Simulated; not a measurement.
Reactions of C2H8BSb (`[BH2][Sb]([CH3])[CH3]`).

Calculated with an electronic-structure code (gas phase, PBE0-D4/def2-TZVP geometries, no zero-point term in ΔE). CBS: MP2 limit from def2 TZ/QZ plus the TZ coupled-cluster correction, frozen cores. This one scheme is used for every species. Functionals use def2-TZVPP. def2 core potentials past Kr. For Sb outer-core shells are correlated without core-valence functions, which leaves a few kJ/mol of doubt a bond. Each species was taken in one conformer, which may not be the lowest.

```
                                                                                           reaction  PBE0-D4 (kcal/mol)  ωB97M-V (kcal/mol)
`[BH2][Sb]([CH3])[CH3]` + `[SiH3][O][AlH][SiH3]` → `[BH2][Al]([SiH3])[O][SiH3]` + `[CH3][SbH][CH3]`                 7.6                 7.7
                                 `[BH2][Sb]([CH3])[CH3]` + `C=CNC` → `BN(C)C=C` + `[CH3][SbH][CH3]`               -36.3               -38.4
                       `[BH2][Sb]([CH3])[CH3]` + `OC[SiH](F)F` → `BOC[SiH](F)F` + `[CH3][SbH][CH3]`               -34.1               -36.5
                                        `[BH2][Sb]([CH3])[CH3]` + CH₃OH → `COC` + `[BH2][SbH][CH3]`                12.5                12.3
                 `[BH2][Sb]([CH3])[CH3]` + `OB[SiH2][AlH2]` → `BOB[SiH2][AlH2]` + `[CH3][SbH][CH3]`               -26.2               -27.7
        `[BH2][Sb]([CH3])[CH3]` + `[NH2][Al]([OH])[SH]` → `C[NH][Al]([OH])[SH]` + `[BH2][SbH][CH3]`                13.4                13.9
                                          `[BH2][Sb]([CH3])[CH3]` + HCl → `BCl` + `[CH3][SbH][CH3]`               -22.0               -23.5
                                       `[BH2][Sb]([CH3])[CH3]` + `OCS` → `BSCO` + `[CH3][SbH][CH3]`               -27.3               -27.3
```

(1) Give the CCSD(T)/CBS values in the same order. (An estimate is asked.)

Largest T1 diagnostic: 0.017, for `BOB[SiH2][AlH2]`.

Results:

(1) The calculation gave: 8.6, -37.4, -34.4, 14.7, -25.5, 15.7, -21.3, -25.6 kcal/mol.

Wall-clock times of runs on species here (2 to 13 atoms): PBE0-D4/def2-TZVPP single point (19 runs), 0.2 to 4.9 s each; B97M-V/def2-TZVPP single point (14 runs), 0.7 to 33 s each; wB97M-V/def2-TZVPP single point (19 runs), 0.8 to 19 s each; PBE0-D4/def2-TZVP relaxation (19 runs), 0.65 s to 2.9 min each; PBE0-D4/def2-TZVP vibrational analysis (14 runs), 1.5 s to 10 min each; CCSD(T)/def2-TZVPP single point (19 runs), 0.25 s to 4.3 min each. They ran on 2 to 4 threads of various AMD EPYC, Arm Neoverse and Intel Xeon processors (where recorded). Some hosts were shared with other jobs. The program was a development build.
